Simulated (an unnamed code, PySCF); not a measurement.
Zero-point energy: BP86/def2-SVP against CCSD(T) for 7 period-4 main-group species (kcal/mol; each level at its own relaxed geometries; PySCF for BP86/def2-SVP; the unnamed code for the rest; where no basis is named, def2-TZVP; correlated levels with the program's default frozen cores; DFT functionals carry a dispersion term only where D3 is named; B3LYP without a tag has the VWN-RPA local term).

```tsv
species	quantity	BP86/def2-SVP
GaH3, singlet	harmonic zero-point energy	11.29
arsine, singlet	harmonic zero-point energy	13.23
[GeH3]+, singlet	harmonic zero-point energy	12.69
[GeHO]+, singlet	harmonic zero-point energy	7.47
AsH5, singlet	harmonic zero-point energy	22.53
GeH4, singlet	harmonic zero-point energy	17.97
GeF2, singlet	harmonic zero-point energy	2.25
```

In which direction, and by how much, should these BP86/def2-SVP values differ from CCSD(T)?

Over these rows BP86/def2-SVP lies above CCSD(T) in 1 and below it in 6. Mean signed difference -0.60 kcal/mol (median -0.63), mean absolute 0.66 kcal/mol. Range: -1.62 (AsH5, singlet) to +0.23 ([GeHO]+, singlet); the mean absolute value is 5.0 % of the mean CCSD(T) value.

```tsv
species	quantity	BP86/def2-SVP	B3LYP/6-31G*	CCSD(T)	BP86/def2-SVP − CCSD(T)
GaH3, singlet	harmonic zero-point energy	11.29	11.46	11.81	-0.52
arsine, singlet	harmonic zero-point energy	13.23	13.70	13.93	-0.70
[GeH3]+, singlet	harmonic zero-point energy	12.69	12.97	13.33	-0.63
[GeHO]+, singlet	harmonic zero-point energy	7.47	6.90	7.24	+0.23
AsH5, singlet	harmonic zero-point energy	22.53	23.50	24.15	-1.62
GeH4, singlet	harmonic zero-point energy	17.97	18.32	18.78	-0.81
GeF2, singlet	harmonic zero-point energy	2.25	2.33	2.37	-0.12
```

CCSD(T) is a level with limits of its own, so these are differences from it and not errors. Atoms up to krypton are treated without relativity. How the rows were picked: each rests on the lowest structure that CCSD(T) found for a species, here main-group singlets alone, and only if it has the bonds drawn (isomer and cluster sets apart). 7 such values of this class stand on points that pass the checks (modes over 15 cm⁻¹, clear bonding, no singlet with degenerate open orbitals and, where defined, T1 under 0.022 for singlets or 0.03 for open shells and <S²> within 0.1 of the pure value); d metals and atoms beyond krypton are not taken. For 7 of them BP86/def2-SVP reaches like points (same bonds, angles within 12°, torsions within 30°, angle sums at three-coordinate atoms within 8°) that pass too. All of them are shown. Differences are taken before rounding.
